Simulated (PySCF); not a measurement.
Identify the unknown among the candidates.

All candidates are C8H6OS.

| technique | computed result |
| --- | --- |
| Rotational structure | rotational constants A, B, C: 3.420, 0.776, 0.632 GHz [GFN2-xTB] |
| NMR, other nuclei | isotropic shieldings of nuclei other than C and H, by class: 45 (1 O), 295 (1 S) ppm [GIAO PBE0/pcSseg-1] |
| 13C NMR | chemical shifts (computed TMS as zero) by class: 156.3 (1 C), 145.9 (1 C), 144.5 (1 C), 132.1 (1 C), 130.9 (1 C), 126.0 (1 C), 118.7 (1 C), 113.1 (1 C) ppm [GIAO PBE0/pcSseg-1] |
| Dipole | 0.19 D [PBE0/pcSseg-1] |
| 1H NMR | chemical shifts (computed TMS as zero) by class: 7.49 (1 H), 7.46 (1 H), 7.10 (1 H), 6.99 (1 H), 6.94 (1 H), 6.70 (1 H) ppm [GIAO PBE0/pcSseg-1] |

The electronic properties come from PySCF, for the isolated species, density fitting. Levels stand in brackets. The structure is a single GFN2-xTB conformer in the gas phase; no vibrational or solvent corrections. Each NMR value is the plain mean over a class of atoms that symmetry, rotation or inversion makes alike.

Question: Which candidate is it?
A. `c1coc(-c2cccs2)c1`
B. `Oc1ccc2cscc2c1`
C. `Sc1coc2ccccc12`

Answer: A. It is `c1coc(-c2cccs2)c1`. Numbering: `[cH:1]1[cH:2][o:3][c:4](-[c:5]2[cH:6][cH:7][cH:8][s:9]2)[cH:10]1`. Its formula, C8H6OS, gives 6 degrees of unsaturation: 2 rings and 4 π bonds in the structure found (Kekulé form). 8 carbons fall into 8 classes; from least to most shielded: substituted aromatic carbon [C4] (156.3 ppm), aromatic CH next to a ring oxygen [C2] (145.9 ppm), substituted aromatic carbon [C5] (144.5 ppm), aromatic CH carbon [C7] (132.1 ppm), aromatic CH next to a ring sulfur [C8] (130.9 ppm), aromatic CH carbon [C6] (126.0 ppm), aromatic CH carbon [C1] (118.7 ppm), aromatic CH carbon [C10] (113.1 ppm). Hydrogen classes from least to most shielded: 1 H on an aromatic CH carbon, C6 (7.49 ppm), 1 H on an aromatic CH next to a ring oxygen, C2 (7.46 ppm), 1 H on an aromatic CH carbon, C7 (7.10 ppm), 1 H on an aromatic CH next to a ring sulfur, C8 (6.99 ppm), 1 H on an aromatic CH carbon, C10 (6.94 ppm), 1 H on an aromatic CH carbon, C1 (6.70 ppm). The other shieldings belong to: 45 ppm, furan-type oxygen [O3]; 295 ppm, thiophene-type sulfur [S9]. The optimised geometry has point group Cs and is an asymmetric top.

The others, at the same levels:
- `Oc1ccc2cscc2c1` fails: its computed 13C shifts are 161.0 (1 C), 142.2 (1 C), 138.5 (1 C), 128.8 (1 C), 127.1 (1 C), 122.7 (1 C), 119.4 (1 C), 103.3 (1 C) ppm, 1H shifts are 7.86 (1 H), 7.52 (1 H), 7.16 (1 H), 7.11 (1 H), 6.87 (1 H), 4.28 (1 H) ppm and dipole moment is 0.88 D (against 0.19 D).
- `Sc1coc2ccccc12` fails: its computed 13C shifts are 160.9 (1 C), 144.9 (1 C), 132.1 (1 C), 129.0 (1 C), 127.5 (1 C), 122.1 (1 C), 118.5 (1 C), 117.4 (1 C) ppm, 1H shifts are 7.73 (1 H), 7.69 (1 H), 7.65 (1 H), 7.63 (1 H), 7.56 (1 H), 3.70 (1 H) ppm and rotational constant A is 2.354 GHz (against 3.420 GHz).

Each candidate is one conformer, not necessarily the lowest. Dipoles, sizes and rotational constants follow the conformer. The torsions of the flexible species, by atom-mapped SMILES:
- `[cH:1]1[cH:2][o:3][c:4](-[c:5]2[cH:6][cH:7][cH:8][s:9]2)[cH:10]1`: O3–C4–C5–C6 0°
- `[OH:1][c:2]1[cH:3][cH:4][c:5]2[cH:6][s:7][cH:8][c:9]2[cH:10]1`: H–O1–C2–C3 180°
- `[SH:1][c:2]1[cH:3][o:4][c:5]2[cH:6][cH:7][cH:8][cH:9][c:10]12`: H–S1–C2–C3 180°

Timing: 3 timed runs behind this (PBE0/pcSseg-1 NMR shielding; inputs of 16 atoms) took 31 to 45 s of wall time each, on one thread of Intel Xeon Platinum 8375C (where recorded). Some hosts were shared with other jobs.
